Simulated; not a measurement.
Valence configurations of Md+ (all share [Rn]). Method: scalar-relativistic Kohn-Sham, PBE, spin-polarised, spherical densities, finite nucleus; open shells are filled with parallel spins first (spin-orbit coupling, left out, can overturn this in heavy ions); Fermi nuclear charge, rms radius 5.89 fm (estimated from 0.836 A^(1/3) + 0.57 fm); computed with a radial shooting solver on a logarithmic mesh with Libxc functionals. Energies are relative to 5f13 7s1; eigenvalues in eV for spin up.

valence           E (eV)  moment (Bohr magnetons)    e(5f)    e(6d)   e(7p)    e(7s)
5f13 7s1           0.000                        2  -12.617        -       -  -10.006
5f12 7s2           4.750                        2  -19.044        -       -  -11.224
5f12 7s1 7p1       9.420                        4  -20.760        -  -7.213  -12.744
5f11 6d1 7s2      15.661                        4  -24.340  -10.061       -  -12.248
5f13 6d1           3.602                        2  -11.793   -5.944       -        -
5f14              -0.374                        0   -6.978        -       -        -
5f12 6d1 7s1       6.980                        4  -17.709   -8.052       -  -11.162
5f13 7s0.5 7p0.5   2.307                        2  -13.544        -  -5.881  -10.523
5f13 7p1           4.623                        2  -14.449        -  -6.379        -
5f11.5 6d0.5 7s2   9.853                        3  -21.699   -9.246       -  -11.769

NIST lists [Rn] 5f13 7s1 as the ground configuration; this level of theory puts 5f14 lower, by 0.374 eV. The energies are those of spherical high-spin densities, not of single terms.

Cost: 10 timed runs behind this took 0.55 to 0.62 s of wall time each (median 0.57 s), on one thread (processor not recorded).
